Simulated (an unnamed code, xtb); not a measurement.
One start relaxed at several levels (xtb for GFN2-xTB, else the unnamed code in def2-SVP; the unnamed code runs restricted): Ga(Et)3, ligands placed rigidly round Ga1: trigonal pyramidal.

```xyz
22

Ga     0.6820     0.9423     0.8577
C      0.2478     1.5185    -1.0954
C     -1.2264     1.3074    -1.4516
H      0.8859     0.9576    -1.7901
H      0.5040     2.5770    -1.2296
H     -1.8713     1.8366    -0.7474
H     -1.4821     0.2486    -1.4168
H     -1.4480     1.6785    -2.4540
C     -1.0641    -0.1662     1.0936
C     -1.2191    -0.6900     2.5267
H     -1.0611    -1.0111     0.3928
H     -1.9391     0.4465     0.8431
H     -1.2223     0.1364     3.2400
H     -0.3941    -1.3546     2.7853
H     -2.1527    -1.2430     2.6452
C      1.8384    -0.6916     0.2932
C      1.6445    -1.0482    -1.1865
H      1.5943    -1.5671     0.9070
H      2.8986    -0.4689     0.4718
H      1.9230    -0.2077    -1.8247
H      0.6030    -1.2966    -1.3917
H      2.2584    -1.9043    -1.4684
```
Charge 0, spin multiplicity 1.

Bonds are judged by distance (1.2 times the sum of covalent radii, 1.32 for bridging hydrogen, 1.5 where pieces are held stiffly; atoms across a flat four-ring of two O, N, S or halogen bridges, and doubly bridged s-block atoms, are not joined).

```
level                                                        first stationary point  lowering from it (kcal/mol)              final structure  point group  C–C bonds (Å)  C–Ga bonds (Å)   C–H bonds (Å)  lowest mode (cm⁻¹)  rough cost (core-s, shared machine)
------------  ---------------------------------------------------------------------  ---------------------------  ---------------------------  -----------  -------------  --------------  --------------  ------------------  -----------------------------------
GFN2-xTB      very flat minimum (lowest mode 16 cm⁻¹; its symmetry is not resolved)                          0.0  same bonds, trigonal planar           C3          1.531  2.077 to 2.078  1.091 to 1.097                  16                                    -
PBE                                                                         minimum                          0.0  same bonds, trigonal planar          C3h          1.533           2.003  1.110 to 1.114                  26                                 2000
B3LYP (VWN5)                                                                minimum                          0.0  same bonds, trigonal planar          C3h          1.534           2.005  1.103 to 1.107                  23                                 4000
```
